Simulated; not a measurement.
Compare A (`CC(C)O[SiH]`) with its isomer B (`C[Si]1(C)CO1`).

Computed with an electronic-structure code on PBE0-D4/def2-TZVP structures; ΔE is electronic, products minus reactants. CCSD(T)/CBS is the MP2 limit (def2-TZVPP, def2-QZVPP) plus CCSD(T) − MP2 in def2-TZVPP, frozen cores. DFT in def2-TZVPP. One conformer a species, not always the lowest.

(1) Which isomer does CCSD(T)/CBS put lower? Give the gap. (Best estimate.)

(2) Give E(B) − E(A) in kcal/mol with ωB97M-V, CCSD(T)/def2-SVP, r2SCAN-D4, BLYP-D4, LDA (SPW92), MP2/def2-TZVPP, PBE-D4. (Estimate.)

(3) Does the order hold for the free energy at 298.15 K (harmonic terms from PBE0-D4)? (Estimate.)

Largest T1 diagnostic: 0.014.

Answers

(1) The program gave: B, by 16.4 kcal/mol.

(2) The program gave: ωB97M-V -16.3, CCSD(T)/def2-SVP -2.9, r2SCAN-D4 -22.2, BLYP-D4 -14.1, LDA (SPW92) -17.6, MP2/def2-TZVPP -19.1, PBE-D4 -18.8. None reverses the order clearly.

(3) The calculation gave: Yes: G(B) − G(A) = -17.3 kcal/mol, for one conformer each.

From r2SCAN to r2SCAN0 (25 % exact exchange), in def2-TZVPP and without D4, E(B) − E(A) moves by +0.9 kcal/mol. In def2-TZVPP, CCSD(T) changes the Hartree–Fock value by −3.6 kcal/mol (the triples alone add −0.7 kcal/mol) and MP2 changes it by −7.8 kcal/mol.

Wall-clock times of runs on species here (13 atoms): BLYP-D4/def2-TZVPP single point (2 runs), 2.4 to 3.6 s each; r2SCAN-D4/def2-TZVPP single point (2 runs), 5.5 to 9 s each; MP2/def2-QZVPP single point (2 runs), 34 to 46 s each; CCSD(T)/def2-TZVPP single point (2 runs), 3.4 to 5.8 min each. They ran on 4 threads of Arm Neoverse N1 or Arm Neoverse V1. The hosts were shared, and the program was a development build.
